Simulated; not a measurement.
Reactions of `BC(F)CC`.

Gas-phase electronic energies from the program, PBE0-D4/def2-TZVP geometries. CCSD(T)/CBS adds triple-zeta CCSD(T) − MP2 to the extrapolated MP2 energy (def2 sets, frozen cores). This one scheme is used for every species. Double bonds are as drawn, so ΔE can hold a change between cis and trans. DFT in def2-TZVPP. def2 core potentials past Kr. For Br, Ge, Sn outer-core shells are correlated without core-valence functions, which leaves a few kJ/mol of doubt a bond. Scalar relativity is left out up to krypton. Each species was taken in one conformer, which may not be the lowest.

```
                                                 reaction  r2SCAN-D4 (eV)
  `BC(F)CC` + `N=C(O)[SiH3]` → `B/N=C(/O)[SiH3]` + `CCCF`           -1.33
              `BC(F)CC` + `B/C=N/C` → `BC=NB` + `CCC(C)F`           -1.82
                `BC(F)CC` + `O=CCO` → `COCC=O` + `BC(C)F`            0.55
                `BC(F)CC` + `CC(N)F` → `BNC(C)F` + `CCCF`           -1.54
`BC(F)CC` + `C[SiH2][SiH2]S` → `BS[SiH2][SiH2]C` + `CCCF`           -1.11
      `BC(F)CC` + `C[S][GeH3]` → `B[S][GeH3]` + `CCC(C)F`           -1.47
                `BC(F)CC` + `C=C=NC` → `BCN=C=C` + `CCCF`           -0.12
   `BC(F)CC` + `C=[CH][SnH3]` → `B[C](=C)[SnH3]` + `CCCF`           -0.36
    `BC(F)CC` + `FC[SiH2]CBr` → `B[SiH2]CBr` + `CCC(F)CF`            0.16
                    `BC(F)CC` + `NCF` → `BN` + `CCC(F)CF`           -1.72
```

(1) Give the CCSD(T)/CBS values in the same order. (Estimate.)

Largest T1 diagnostic: 0.017, for `BC=NB`.

## Answers

(1) The calculation gave: -1.22, -1.67, 0.56, -1.55, -1.09, -1.44, -0.12, -0.38, 0.15, -1.74 eV.

Wall-clock times of runs on species here (6 to 14 atoms): PBE0-D4/def2-TZVPP single point (25 runs), 0.65 to 6 s each; PBE0-D4/def2-TZVP vibrational analysis (20 runs), 9 s to 3.2 min each. They ran on 2 to 4 threads of various AMD EPYC, Arm Neoverse and Intel Xeon processors (where recorded). Some hosts were shared, and the program was a development build.
